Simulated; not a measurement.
Reaction (ligand exchange at the Si–C bond): `F[SiH2][CH2][SnH2][F]` + `[AlH2][SH]` → `F[SiH2][S][AlH2]` + `[CH3][SnH2][F]`

Calculated with an electronic-structure code (gas phase, PBE0-D4/def2-TZVP geometries, no zero-point term in ΔE). CCSD(T)/CBS is the MP2 limit (def2-TZVPP, def2-QZVPP) plus CCSD(T) − MP2 in def2-TZVPP, frozen cores. This one scheme is used for every species. DFT in def2-TZVPP. Elements past krypton have def2 core potentials. For Sn outer-core shells are correlated without core-valence functions, which leaves a few kJ/mol of doubt a bond. One conformer a species, not always the lowest.

Task: Is it downhill or uphill in electronic energy at CCSD(T)/CBS, and by how much? (An estimate is asked.)

Result: Computed: Downhill: ΔE = -0.58 eV.

Task: What do these levels give: r2SCAN, PBE0, MP2/def2-TZVPP, CCSD/def2-TZVPP, CCSD(T)/def2-TZVPP, SCS-MP2/def2-QZVPP? (Best estimate.)

Result: The calculation gave: r2SCAN -0.62, PBE0 -0.63, MP2/def2-TZVPP -0.60, CCSD/def2-TZVPP -0.55, CCSD(T)/def2-TZVPP -0.56, SCS-MP2/def2-QZVPP -0.60 eV.

Largest T1 diagnostic among the species: 0.013.

Wall-clock times of runs on species here (5 to 11 atoms): PBE0-D4/def2-TZVPP single point (4 runs), 1.6 to 6 s each; PBE0-D4/def2-TZVP vibrational analysis (3 runs), 32 s to 2.2 min each. They ran on 2 threads of AMD EPYC 7R13 or Arm Neoverse V1 (where recorded). Some hosts were shared, so the times are rough. The program was a development build.
